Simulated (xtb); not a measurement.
xtb input (GFN1-xTB):

```bash
xtb mol.xyz --gfn 1 --sp --chrg 0 --uhf 1
```
mol.xyz:
```
3

B      0.14414957    -0.00616732    -0.00768719
H     -0.40731316    -1.05719127    -0.00044344
H     -0.31343467     1.08802789     0.03887940
```

Output:

```
-----------------------------------------------------------
     |                   =====================                   |
     |                           x T B                           |
     |                   =====================                   |
     |                         S. Grimme                         |
     |          Mulliken Center for Theoretical Chemistry        |
     |                    University of Bonn                     |
      -----------------------------------------------------------

   xtb is free software: you can redistribute it and/or modify it under
   the terms of the GNU Lesser General Public License as published by
   the Free Software Foundation, either version 3 of the License, or
   (at your option) any later version.

   xtb is distributed in the hope that it will be useful,
   but WITHOUT ANY WARRANTY; without even the implied warranty of
   MERCHANTABILITY or FITNESS FOR A PARTICULAR PURPOSE.  See the
   GNU Lesser General Public License for more details.

   Cite this work as:
   * C. Bannwarth, E. Caldeweyher, S. Ehlert, A. Hansen, P. Pracht,
     J. Seibert, S. Spicher, S. Grimme, WIREs Comput. Mol. Sci., 2020, 11,
     e01493. DOI: 10.1002/wcms.1493

   for GFN2-xTB:
   * C. Bannwarth, S. Ehlert and S. Grimme., J. Chem. Theory Comput., 2019,
     15, 1652-1671. DOI: 10.1021/acs.jctc.8b01176
   for GFN1-xTB:
   * S. Grimme, C. Bannwarth, P. Shushkov, J. Chem. Theory Comput., 2017,
     13, 1989-2009. DOI: 10.1021/acs.jctc.7b00118
   for GFN0-xTB:
   * P. Pracht, E. Caldeweyher, S. Ehlert, S. Grimme, ChemRxiv, 2019, preprint.
     DOI: 10.26434/chemrxiv.8326202.v1
   for GFN-FF:
   * S. Spicher and S. Grimme, Angew. Chem. Int. Ed., 2020, 59, 15665-15673.
     DOI: 10.1002/anie.202004239

   for ALPB and GBSA implicit solvation:
   * S. Ehlert, M. Stahn, S. Spicher, S. Grimme, J. Chem. Theory Comput.,
     2021, 17, 4250-4261. DOI: 10.1021/acs.jctc.1c00471

   for ddCOSMO and CPCM-X implicit solvation:
   * M. Stahn, S. Ehlert, S. Grimme, J. Phys. Chem. A,
     2023, XX, XXXX-XXXX. DOI: 10.1021/acs.jpca.3c04382

   for DFT-D4:
   * E. Caldeweyher, C. Bannwarth and S. Grimme, J. Chem. Phys., 2017,
     147, 034112. DOI: 10.1063/1.4993215
   * E. Caldeweyher, S. Ehlert, A. Hansen, H. Neugebauer, S. Spicher,
     C. Bannwarth and S. Grimme, J. Chem. Phys., 2019, 150, 154122.
     DOI: 10.1063/1.5090222
   * E. Caldeweyher, J.-M. Mewes, S. Ehlert and S. Grimme, Phys. Chem. Chem. Phys.
     2020, 22, 8499-8512. DOI: 10.1039/D0CP00502A

   for sTDA-xTB:
   * S. Grimme and C. Bannwarth, J. Chem. Phys., 2016, 145, 054103.
     DOI: 10.1063/1.4959605

   in the mass-spec context:
   * V. Asgeirsson, C. Bauer and S. Grimme, Chem. Sci., 2017, 8, 4879.
     DOI: 10.1039/c7sc00601b
   * J. Koopman and S. Grimme, ACS Omega 2019, 4, 12, 15120-15133.
     DOI: 10.1021/acsomega.9b02011

   for metadynamics refer to:
   * S. Grimme, J. Chem. Theory Comput., 2019, 155, 2847-2862
     DOI: 10.1021/acs.jctc.9b00143

   for SPH calculations refer to:
   * S. Spicher and S. Grimme, J. Chem. Theory Comput., 2021, 17, 1701-1714
     DOI: 10.1021/acs.jctc.0c01306

   for ONIOM refer to:
   * C. Plett, A. Katbashev, S. Ehlert, S. Grimme, M. Bursch,
     Phys. Chem. Chem. Phys., 2023, 25, 17860-17868. DOI: 10.1039/D3CP02178E

   for DIPRO refer to:
   * J. Kohn, N. Gildemeister, S. Grimme, D. Fazzi, A. Hansen,
     J. Chem. Phys., 2023, just accepted.

   for PTB refer to:
   * S. Grimme, M. Mueller, A. Hansen, J. Chem. Phys., 2023, 158, 124111.
     DOI: 10.1063/5.0137838

   with help from (in alphabetical order)
   P. Atkinson, C. Bannwarth, F. Bohle, G. Brandenburg, E. Caldeweyher
   M. Checinski, S. Dohm, S. Ehlert, S. Ehrlich, I. Gerasimov, C. Hölzer
   A. Katbashev, J. Kohn, J. Koopman, C. Lavigne, S. Lehtola, F. März, M. Müller,
   F. Musil, H. Neugebauer, J. Pisarek, C. Plett, P. Pracht, F. Pultar,
   J. Seibert, P. Shushkov, S. Spicher, M. Stahn, M. Steiner, T. Strunk,
   J. Stückrath, T. Rose, and J. Unsleber

   ID    Z sym.   atoms
    1    5 B      1
    2    1 H      2, 3

           -------------------------------------------------
          |                Calculation Setup                |
           -------------------------------------------------

           -------------------------------------------------
          |                 G F N 1 - x T B                 |
           -------------------------------------------------

        Reference                      10.1021/acs.jctc.7b00118
      * Hamiltonian:
        H0-scaling (s, p, d)           1.850000    2.250000    2.000000
        zeta-weighting                 0.000000
      * Dispersion:
        s8                             2.400000
        a1                             0.630000
        a2                             5.000000
        s9                             0.000000
      * Repulsion:
        kExp                           1.500000
        rExp                           1.000000
      * Coulomb:
        alpha                          2.000000
        third order                    atomic
        anisotropic                    false
      * Halogen bond correction:
        rad-scale                      1.300000
        damping                        0.440000

          ...................................................
          :                      SETUP                      :
          :.................................................:
          :  # basis functions                   8          :
          :  # atomic orbitals                   8          :
          :  # shells                            6          :
          :  # electrons                         5          :
          :  # halogen bonds                     0          :
          :  max. iterations                   250          :
          :  Hamiltonian                  GFN1-xTB          :
          :  restarted?                      false          :
          :  GBSA solvation                  false          :
          :  PC potential                    false          :
          :  electronic temp.          300.0000000     K    :
          :  accuracy                    1.0000000          :
          :  -> integral cutoff          0.2500000E+02      :
          :  -> integral neglect         0.1000000E-07      :
          :  -> SCF convergence          0.1000000E-05 Eh   :
          :  -> wf. convergence          0.2000000E-04 e    :
          :  Broyden damping             0.4000000          :
          :  net charge                          0          :
          :  unpaired electrons                  1          :
          ...................................................

 iter      E             dE          RMSdq      gap      omega  full diag
   1     -2.3452993 -0.234530E+01  0.660E+00    1.08       0.0  T
   2     -2.3475884 -0.228911E-02  0.384E+00    1.06       1.0  T
   3     -2.3482620 -0.673569E-03  0.660E-01    1.00       1.0  T
   4     -2.3468123  0.144974E-02  0.170E+00    1.07       1.0  T
   5     -2.3485798 -0.176752E-02  0.395E-02    1.02       1.5  T
   6     -2.3485810 -0.120151E-05  0.272E-03    1.02      21.2  T
   7     -2.3485810 -0.360541E-08  0.194E-03    1.02      29.8  T
   8     -2.3485810 -0.277989E-08  0.104E-05    1.02    5573.5  T
   9     -2.3485810 -0.812683E-13  0.105E-09    1.02  100000.0  T

   *** convergence criteria satisfied after 9 iterations ***

         #    Occupation            Energy/Eh            Energy/eV
      -------------------------------------------------------------
         1        2.0000           -0.5462591             -14.8645
         2        2.0000           -0.4680069             -12.7351
         3        1.0000           -0.3233715              -8.7994 (HOMO)
         4                         -0.2858491              -7.7784 (LUMO)
         5                         -0.0754628              -2.0534
         6                         -0.0584491              -1.5905
         7                          0.1718542               4.6764
         8                          0.4299599              11.6998
      -------------------------------------------------------------
                  HL-Gap            0.0375223 Eh            1.0210 eV
             Fermi-level           -0.3501497 Eh           -9.5281 eV

 SCC (total)                   0 d,  0 h,  0 min,  0.002 sec
 SCC setup                      ...        0 min,  0.000 sec (  4.748%)
 Dispersion                     ...        0 min,  0.000 sec (  2.621%)
 classical contributions        ...        0 min,  0.000 sec (  1.288%)
 integral evaluation            ...        0 min,  0.000 sec ( 14.152%)
 iterations                     ...        0 min,  0.001 sec ( 50.069%)
 molecular gradient             ...        0 min,  0.000 sec ( 18.705%)
 printout                       ...        0 min,  0.000 sec (  7.695%)

         :::::::::::::::::::::::::::::::::::::::::::::::::::::
         ::                     SUMMARY                     ::
         :::::::::::::::::::::::::::::::::::::::::::::::::::::
         :: total energy              -2.324847650463 Eh    ::
         :: gradient norm              0.013842771998 Eh/a0 ::
         :: HOMO-LUMO gap              1.021034702585 eV    ::
         ::.................................................::
         :: SCC energy                -2.348580986239 Eh    ::
         :: -> electrostatic           0.000793235198 Eh    ::
         :: repulsion energy           0.023951008458 Eh    ::
         :: dispersion energy         -0.000217672682 Eh    ::
         :: halogen bond corr.         0.000000000000 Eh    ::
         :: add. restraining           0.000000000000 Eh    ::
         :: total charge              -0.000000000000 e     ::
         :::::::::::::::::::::::::::::::::::::::::::::::::::::

           -------------------------------------------------
          |                Property Printout                |
           -------------------------------------------------

    * Orbital Energies and Occupations

         #    Occupation            Energy/Eh            Energy/eV
      -------------------------------------------------------------
         1        2.0000           -0.5462591             -14.8645
         2        2.0000           -0.4680069             -12.7351
         3        1.0000           -0.3233715              -8.7994 (HOMO)
         4                         -0.2858491              -7.7784 (LUMO)
         5                         -0.0754628              -2.0534
         6                         -0.0584491              -1.5905
         7                          0.1718542               4.6764
         8                          0.4299599              11.6998
      -------------------------------------------------------------
                  HL-Gap            0.0375223 Eh            1.0210 eV
             Fermi-level           -0.3501497 Eh           -9.5281 eV

  Mulliken/CM5 charges         n(s)   n(p)   n(d)
     1B     0.13012 -0.07308   1.227  1.643  0.000
     2H    -0.06506  0.03654   1.065  0.000  0.000
     3H    -0.06506  0.03654   1.065  0.000  0.000

Wiberg/Mayer (AO) data.
largest (>0.10) Wiberg bond orders for each atom

 ---------------------------------------------------------------------------
     #   Z sym  total        # sym  WBO       # sym  WBO       # sym  WBO
 ---------------------------------------------------------------------------
     1   5 B    1.993 --     3 H    0.997     2 H    0.997
     2   1 H    1.012 --     1 B    0.997
     3   1 H    1.012 --     1 B    0.997
 ---------------------------------------------------------------------------

Topologies differ in total number of bonds
Writing topology from bond orders to xtbtopo.mol

 dipole moment from electron density (au)
     X       Y       Z
  -0.1180   0.0050   0.0063  total (Debye):    0.301
Note: The following floating-point exceptions are signalling: IEEE_DENORMAL
normal termination of xtb

           -------------------------------------------------
          | TOTAL ENERGY               -2.324847650463 Eh   |
          | GRADIENT NORM               0.013842771998 Eh/α |
          | HOMO-LUMO GAP               1.021034702585 eV   |
           -------------------------------------------------

------------------------------------------------------------------------
------------------------------------------------------------------------
 total:
 SCF:
```
